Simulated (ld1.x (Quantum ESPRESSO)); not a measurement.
**Pseudopotential generation for americium: RRKJ, Wu–Cohen, fully relativistic.**

ld1.x (Quantum ESPRESSO) 7.5 was run on this input:

```
&input
   title='Am', zed=95., rel=2, dft='WC', iswitch=3,
   config='[Rn] 5f6 6d0 7s0 7p0', rel_dist='average',
   nld=7, rlderiv=3.00, eminld=-8.0, emaxld=5.0, deld=0.04
 /
 &inputp
   pseudotype=2, tm=.false., lloc=2,
   nlcc=.false.,
   file_pseudopw='Am.UPF', file_wfcaegen='ae.wfc', file_wfcncgen='nc.wfc', file_beta='beta', file_chi='chi'
 /
4
6S  1  0   2.00   0.00  1.85  1.85  0.0
6P  2  1   6.00   0.00  1.85  1.85  0.0
5F  4  3   6.00   0.00  1.65  1.65  0.0
6D  3  2   0.00   0.00  2.75  2.75  0.0
 &test
   configts(1)='5f6 6s2 6p6 6d0 7s0 7p0'
 /
```

Command:

```bash
ld1.x < Am.in > Am.out
```

The program printed (shortened: banner, matrices, multipoles, cross overlaps and the repeated all-electron block are left out):

```
[... start of the log left out ...]
     s(6D/6D) =  1.000000  <r> =   2.3787  <r2> =    6.4167  r(max) =   2.0312
     s(6D/6D) =  1.000000  <r> =   2.4686  <r2> =    6.9042  r(max) =   2.1088
     s(7S/7S) =  1.000000  <r> =   3.1337  <r2> =   10.8923  r(max) =   2.8824
     s(7P/7P) =  1.000000  <r> =   3.6006  <r2> =   14.3906  r(max) =   3.3489
     s(7P/7P) =  1.000000  <r> =   3.9969  <r2> =   17.7193  r(max) =   3.7476

     ------------------------ End of All-electron run ------------------------

     --------------------- Generating NC pseudopotential ---------------------

      Generating local pot.: lloc=2, j= 1.50, matching radius rcloc =   2.7500

      Generating local pot.: lloc=2, j= 2.50, matching radius rcloc =   2.7500

     Fully relativistic calculation: |psi|^2

     Wfc 6S LC norm =  0.99966091 SC norm =  0.00033905 missing  0.00000005

     Wfc 6P LC norm =  0.99972619 SC norm =  0.00027373 missing  0.00000008

     Wfc 6P LC norm =  0.99979214 SC norm =  0.00020724 missing  0.00000062

     Wfc 5F LC norm =  0.99960215 SC norm =  0.00039784 missing  0.00000001

     Wfc 5F LC norm =  0.99961994 SC norm =  0.00037965 missing  0.00000041

      Wfc   6S  rcut= 1.861  Estimated cut-off energy=       38.34 Ry
     l=   0 Node at 0.33158308
      This function has    1 nodes for 0 < r <    1.861

 %%%%%%%%%%%%%%%%%%%%%%%%%%%%%%%%%%%%%%%%%%%%%%%%%%%%%%%%%%%%%%%%%%%%%%%%%%%%%%
     Error in routine compute_phi (1):
     phi has nodes before r_c
 %%%%%%%%%%%%%%%%%%%%%%%%%%%%%%%%%%%%%%%%%%%%%%%%%%%%%%%%%%%%%%%%%%%%%%%%%%%%%%

     stopping ...
```

The run stopped because the RRKJ expansion in Bessel functions gave a pseudo-wave with a node inside its radius.

The run took about 0.25 s on one core of a shared server CPU.
